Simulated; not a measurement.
Species: Fl. Configuration: [Rn] 5f14 6d10 7p2 7d2 (a chosen configuration; the ground configuration is not known).

Calculated with a radial shooting solver on a logarithmic mesh with Libxc functionals: Dirac Kohn-Sham, exchange-only B88, spin-unpolarised, spherical densities, finite nucleus; open shells are shared between the two j in proportion to 2j + 1; Fermi nuclear charge, rms radius 6.1 fm (estimated from 0.836 A^(1/3) + 0.57 fm).

Energy parts (eV):
| part | energy |
|---|---|
| total | -1353498.50 |
| kinetic | 1973335.04 |
| electron-nucleus | -3785103.31 |
| Hartree | 477985.75 |
| exchange | -19715.98 |

Orbitals (lengths in bohr, moments of r in powers of bohr; <r^-3> diverges for s and p1/2):
[
 {"orbital": "1s1/2", "occ.": "2", "eigenvalue (eV)": "-200943.8", "<r^4>": "5.567e-08", "<r^-3>": "-"},
 {"orbital": "2s1/2", "occ.": "2", "eigenvalue (eV)": "-41197.54", "<r^4>": "6.573e-06", "<r^-3>": "-"},
 {"orbital": "2p1/2", "occ.": "2", "eigenvalue (eV)": "-40248.05", "<r^4>": "3.358e-06", "<r^-3>": "-"},
 {"orbital": "2p3/2", "occ.": "4", "eigenvalue (eV)": "-28232.26", "<r^4>": "0.00001081", "<r^-3>": "79460"},
 {"orbital": "3s1/2", "occ.": "2", "eigenvalue (eV)": "-11090.95", "<r^4>": "0.0002384", "<r^-3>": "-"},
 {"orbital": "3p1/2", "occ.": "2", "eigenvalue (eV)": "-10603.25", "<r^4>": "0.0001900", "<r^-3>": "-"},
 {"orbital": "3p3/2", "occ.": "4", "eigenvalue (eV)": "-7689.556", "<r^4>": "0.0004402", "<r^-3>": "21800"},
 {"orbital": "3d3/2", "occ.": "4", "eigenvalue (eV)": "-6902.996", "<r^4>": "0.0002635", "<r^-3>": "3955"},
 {"orbital": "3d5/2", "occ.": "6", "eigenvalue (eV)": "-6417.053", "<r^4>": "0.0003245", "<r^-3>": "2586"},
 {"orbital": "4s1/2", "occ.": "2", "eigenvalue (eV)": "-3202.811", "<r^4>": "0.004469", "<r^-3>": "-"},
 {"orbital": "4p1/2", "occ.": "2", "eigenvalue (eV)": "-2958.822", "<r^4>": "0.004261", "<r^-3>": "-"},
 {"orbital": "4p3/2", "occ.": "4", "eigenvalue (eV)": "-2123.991", "<r^4>": "0.008741", "<r^-3>": "6445"},
 {"orbital": "4d3/2", "occ.": "4", "eigenvalue (eV)": "-1739.949", "<r^4>": "0.008217", "<r^-3>": "1148"},
 {"orbital": "4d5/2", "occ.": "6", "eigenvalue (eV)": "-1607.894", "<r^4>": "0.009730", "<r^-3>": "722.5"},
 {"orbital": "4f5/2", "occ.": "6", "eigenvalue (eV)": "-1104.561", "<r^4>": "0.007842", "<r^-3>": "197.8"},
 {"orbital": "4f7/2", "occ.": "8", "eigenvalue (eV)": "-1065.483", "<r^4>": "0.008480", "<r^-3>": "178.4"},
 {"orbital": "5s1/2", "occ.": "2", "eigenvalue (eV)": "-853.0326", "<r^4>": "0.06391", "<r^-3>": "-"},
 {"orbital": "5p1/2", "occ.": "2", "eigenvalue (eV)": "-742.1306", "<r^4>": "0.06897", "<r^-3>": "-"},
 {"orbital": "5p3/2", "occ.": "4", "eigenvalue (eV)": "-499.9877", "<r^4>": "0.1398", "<r^-3>": "1863"},
 {"orbital": "5d3/2", "occ.": "4", "eigenvalue (eV)": "-337.3163", "<r^4>": "0.1818", "<r^-3>": "301.8"},
 {"orbital": "5d5/2", "occ.": "6", "eigenvalue (eV)": "-303.4812", "<r^4>": "0.2170", "<r^-3>": "185.8"},
 {"orbital": "6s1/2", "occ.": "2", "eigenvalue (eV)": "-170.2671", "<r^4>": "1.066", "<r^-3>": "-"},
 {"orbital": "6p1/2", "occ.": "2", "eigenvalue (eV)": "-129.1531", "<r^4>": "1.385", "<r^-3>": "-"},
 {"orbital": "5f5/2", "occ.": "6", "eigenvalue (eV)": "-110.5765", "<r^4>": "0.4347", "<r^-3>": "38.59"},
 {"orbital": "5f7/2", "occ.": "8", "eigenvalue (eV)": "-103.2021", "<r^4>": "0.4791", "<r^-3>": "34.19"},
 {"orbital": "6p3/2", "occ.": "4", "eigenvalue (eV)": "-76.5218", "<r^4>": "3.302", "<r^-3>": "378.9"},
 {"orbital": "6d3/2", "occ.": "4", "eigenvalue (eV)": "-28.7598", "<r^4>": "9.255", "<r^-3>": "41.75"},
 {"orbital": "6d5/2", "occ.": "6", "eigenvalue (eV)": "-24.2497", "<r^4>": "12.18", "<r^-3>": "24.17"},
 {"orbital": "7s1/2", "occ.": "0", "eigenvalue (eV)": "-23.0657", "<r^4>": "33.93", "<r^-3>": "-"},
 {"orbital": "7p1/2", "occ.": "0.666667", "eigenvalue (eV)": "-13.4289", "<r^4>": "67.78", "<r^-3>": "-"},
 {"orbital": "7p3/2", "occ.": "1.33333", "eigenvalue (eV)": "-7.3746", "<r^4>": "206.5", "<r^-3>": "40.06"},
 {"orbital": "7d3/2", "occ.": "0.8", "eigenvalue (eV)": "-0.8883", "<r^4>": "4283", "<r^-3>": "1.421"},
 {"orbital": "7d5/2", "occ.": "1.2", "eigenvalue (eV)": "-0.7379", "<r^4>": "5992", "<r^-3>": "0.7979"}
]

The highest occupied level is 7d5/2 at -0.738 eV. The configuration is held as typed, so some empty levels lie below it. The electron density at the nucleus is 4.196e+07 e/bohr^3.

The calculation behind this took 0.24 s (wall time) on one thread (processor not recorded).
